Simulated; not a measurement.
CoCl tetraazaporphyrin (C₁₆H₈ClCoN₈), relaxed as a singlet with RKS PBE-D4/def2-SVP, starting from the force-field geometry. Force threshold 0.03 eV/Å.

Single mean-field runs in def2-SVP are fitted with def2-universal-jkfit. The restricted singlet is unstable towards broken spin symmetry in Hartree–Fock (as tested in another run); at PBE-D4/def2-SVP this wasn't settled.

Start:

Cartesian coordinates in Å:
```
C 3.738 -1.806 1.131
C 4.211 -0.702 0.365
C 3.130 -0.006 -0.130
N 3.173 1.135 -0.945
C 2.072 1.844 -1.430
C 2.124 2.988 -2.253
C 0.808 3.383 -2.506
C -0.059 2.499 -1.880
N -1.466 2.557 -1.891
C -2.359 1.632 -1.274
C -3.727 1.689 -1.273
C -4.210 0.618 -0.521
C -3.121 -0.099 -0.039
N -3.170 -1.228 0.796
C -2.086 -1.966 1.282
C -2.110 -3.099 2.107
C -0.817 -3.477 2.362
C 0.056 -2.595 1.734
N 1.472 -2.629 1.763
C 2.341 -1.767 1.108
N 1.956 -0.654 0.331
N -0.713 -1.647 1.041
N -1.973 0.532 -0.465
N 0.728 1.542 -1.213
H 4.350 -2.522 1.638
H 5.252 -0.497 0.221
H 3.023 3.479 -2.602
H 0.521 4.246 -3.126
H -4.356 2.412 -1.804
H -5.255 0.395 -0.370
H -3.005 -3.602 2.455
H -0.526 -4.348 2.965
Co -0.003 0.196 0.288
Cl 0.002 1.494 2.131
```

```json
{"step": "1", "energy (eV)": "-78718.9152", "largest force component (eV/Å)": "5.221", "SCF passes": "36"}
{"step": "2", "energy (eV)": "-78722.0514", "largest force component (eV/Å)": "2.355", "SCF passes": "32"}
{"step": "3", "energy (eV)": "-78722.8587", "largest force component (eV/Å)": "0.926", "SCF passes": "32"}
{"step": "4", "energy (eV)": "-78723.0056", "largest force component (eV/Å)": "0.773", "SCF passes": "24"}
{"step": "5", "energy (eV)": "-78723.0461", "largest force component (eV/Å)": "0.110", "SCF passes": "24"}
{"step": "6", "energy (eV)": "-78723.0491", "largest force component (eV/Å)": "0.028", "SCF passes": "25"}
```

Force components are those of the run's own axes.

End:

```xyz
34

C     3.638   -1.733    1.128
C     4.110   -0.688    0.385
C     2.948    0.020   -0.129
N     3.053    1.106   -0.881
C     1.979    1.734   -1.334
C     2.066    2.930   -2.159
C     0.784    3.319   -2.425
C    -0.091    2.363   -1.764
N    -1.412    2.461   -1.809
C    -2.187    1.578   -1.198
C    -3.639    1.661   -1.230
C    -4.110    0.615   -0.488
C    -2.948   -0.111    0.001
N    -3.054   -1.180    0.777
C    -1.980   -1.822    1.210
C    -2.066   -2.996    2.065
C    -0.784   -3.384    2.332
C     0.091   -2.450    1.642
N     1.411   -2.532    1.708
C     2.186   -1.667    1.072
N     1.783   -0.607    0.278
N    -0.656   -1.519    0.941
N    -1.784    0.475   -0.464
N     0.655    1.388   -1.125
H     4.181   -2.506    1.682
H     5.140   -0.383    0.171
H     3.017    3.375   -2.470
H     0.411    4.166   -3.011
H    -4.181    2.443   -1.771
H    -5.140    0.318   -0.263
H    -3.018   -3.430    2.391
H    -0.411   -4.220    2.934
Co    0.000    0.010    0.014
Cl    0.011    1.266    1.791
```

By distances, no bond broke or formed. The bond that changes most is N24–Co33, from 2.14 to 1.90 Å (atoms count from 1).

No frequencies were taken in this run, so the end may be a saddle point.

Run time 25 s (2 threads of AMD EPYC 7R13 on a shared host and a share (18 GiB) of an NVIDIA H100 80GB HBM3).
